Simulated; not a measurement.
Species: Os2+. Configuration: [Xe] 4f14 5d6. Calculated with a radial shooting solver on a logarithmic mesh with Libxc functionals: scalar-relativistic Kohn-Sham, MS2 meta-GGA, spin-polarised, spherical densities, finite nucleus; open shells are filled with parallel spins first (spin-orbit coupling, left out, can overturn this in heavy ions); meta-GGA in the generalised Kohn-Sham scheme; Fermi nuclear charge, rms radius 5.4126 fm.

Unscreened Slater integrals over Kohn-Sham orbitals (eV). They are taken over the spin-up orbitals. Empty in this configuration: 6s.

\begin{tabular}{lr}
integral & value \\ \hline
F0(5d,5d) & 14.647 \\
F2(5d,5d) & 7.5856 \\
F4(5d,5d) & 4.9993 \\
F0(5d,4f) & 19.006 \\
F2(5d,4f) & 4.3012 \\
F4(5d,4f) & 1.9914 \\
G1(5d,4f) & 1.5148 \\
G3(5d,4f) & 1.3649 \\
G5(5d,4f) & 1.0755 \\
F0(5d,5p) & 16.909 \\
F2(5d,5p) & 8.2281 \\
G1(5d,5p) & 9.7598 \\
G3(5d,5p) & 6.0230 \\
F0(5d,6s) & 10.920 \\
G2(5d,6s) & 2.9129 \\
F0(4f,4f) & 44.821 \\
F2(4f,4f) & 21.914 \\
F4(4f,4f) & 13.879 \\
F6(4f,4f) & 10.023 \\
F0(4f,5p) & 25.632 \\
F2(4f,5p) & 8.0301 \\
G2(4f,5p) & 3.3173 \\
G4(4f,5p) & 2.7250 \\
F0(4f,6s) & 12.356 \\
G3(4f,6s) & 0.38991 \\
F0(5p,5p) & 20.873 \\
F2(5p,5p) & 11.276 \\
F0(5p,6s) & 11.611 \\
G1(5p,6s) & 0.95325 \\
F0(6s,6s) & 9.4323 \\
\end{tabular}

Derived for the open shells (J is the average intra-shell exchange parameter used in DFT+U). 5d: Racah B = F2/49 - 5 F4/441 = 0.09813 eV, C = 35 F4/441 = 0.3968 eV, C/B = 4.04, F4/F2 = 0.659, J = (F2 + F4)/14 = 0.8989 eV.

Run time: the calculation behind this took 0.28 s on one thread (processor not recorded).
